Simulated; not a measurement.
The geometry has C5v symmetry (within 0.05 Å) and had no frequency check at the DFT level, so a distortion to lower symmetry isn't ruled out.

All values below come from frozen-core CCSD(T)/def2-SVPD // PBE0-D3(BJ)/def2-SVP.

Input:
```yaml
crystal:
  periodic: [false, false, false]
  atoms:
    - { symbol: Ge, position_ang: [-1.146941, 1.856796, 1.045836] }
    - { symbol: B, position_ang: [0.507406, 1.667636, -0.388521] }
    - { symbol: B, position_ang: [-0.596688, -1.456588, 0.471921] }
    - { symbol: B, position_ang: [0.965281, -0.817074, 1.04933] }
    - { symbol: B, position_ang: [-1.097433, 1.010655, -0.98183] }
    - { symbol: B, position_ang: [0.840408, 0.94381, 1.262033] }
    - { symbol: B, position_ang: [-0.558537, -0.160785, 1.688768] }
    - { symbol: B, position_ang: [0.74251, -1.202045, -0.677051] }
    - { symbol: B, position_ang: [-0.920744, -0.752017, -1.134529] }
    - { symbol: B, position_ang: [0.440823, 0.322919, -1.54985] }
    - { symbol: B, position_ang: [1.606444, 0.282709, -0.200157] }
    - { symbol: B, position_ang: [-1.756216, -0.119475, 0.301954] }
    - { symbol: H, position_ang: [0.958036, 2.743527, -0.745645] }
    - { symbol: H, position_ang: [-0.976798, -2.576527, 0.766836] }
    - { symbol: H, position_ang: [1.703902, -1.47893, 1.757926] }
    - { symbol: H, position_ang: [-1.810765, 1.609933, -1.769332] }
    - { symbol: H, position_ang: [1.532619, 1.494605, 2.102036] }
    - { symbol: H, position_ang: [-0.881018, -0.411173, 2.83831] }
    - { symbol: H, position_ang: [1.320103, -2.137175, -1.203729] }
    - { symbol: H, position_ang: [-1.533076, -1.367269, -1.990238] }
    - { symbol: H, position_ang: [0.803787, 0.477732, -2.703109] }
    - { symbol: H, position_ang: [2.804395, 0.408723, -0.38657] }
    - { symbol: H, position_ang: [-2.947398, -0.33989, 0.445615] }
basis:
  gaussian: { orbitals: def2-SVPD }
correlation:
  method: ccsd_t
total_charge: -2
```

Output:

```
Functional definition: HF
3412 factors; integrals over basis functions are off by at most 6.2e-4 eV
mean field evaluation 1: about -64020.0675 eV, gradient 3.5e1 eV
mean field evaluation 2: about -64020.4607 eV, gradient 3.5e1 eV
mean field evaluation 4: about -64026.0169 eV, gradient 8.2e0 eV
mean field evaluation 8: about -64026.1989 eV, gradient 3.0e-1 eV
mean field evaluation 16: about -64020.0673 eV, gradient 3.5e1 eV
mean field -64026.19930394 eV, -2352.9194259032 hartree, gradient 1.3e-6 eV, S^2 0.000000; 0 other end points of the search recorded, 0 dependent functions left out
20 core orbitals not correlated
reference -64026.19930394 eV, -2352.9194259032 hartree; 30, 30 occupied and 296, 296 virtual orbitals, 3412 factors
second order -38.31571928 eV of doubles, -0.00000000 eV of singles
cycle   1  -37.72930257 eV  change    5.9e-1 eV  update   1.8e-1
cycle   2  -39.03786307 eV  change    -1.3e0 eV  update   5.0e-2
cycle   3  -39.22310300 eV  change   -1.9e-1 eV  update   1.8e-2
cycle   4  -39.21080142 eV  change    1.2e-2 eV  update   4.0e-3
cycle   5  -39.21057246 eV  change    2.3e-4 eV  update   1.8e-3
cycle   6  -39.21045505 eV  change    1.2e-4 eV  update   5.4e-4
cycle   7  -39.20981390 eV  change    6.4e-4 eV  update   2.2e-4
cycle   8  -39.20981949 eV  change   -5.6e-6 eV  update   8.2e-5
cycle   9  -39.20989734 eV  change   -7.8e-5 eV  update   3.2e-5
cycle  10  -39.20989484 eV  change    2.5e-6 eV  update   1.1e-5
perturbative correction -2.14843461 eV, -0.0789535156 hartree
Total energy: -64067.55763339 eV, -2354.4393164769 hartree
```

Cost: around 3 core-hours (rough).
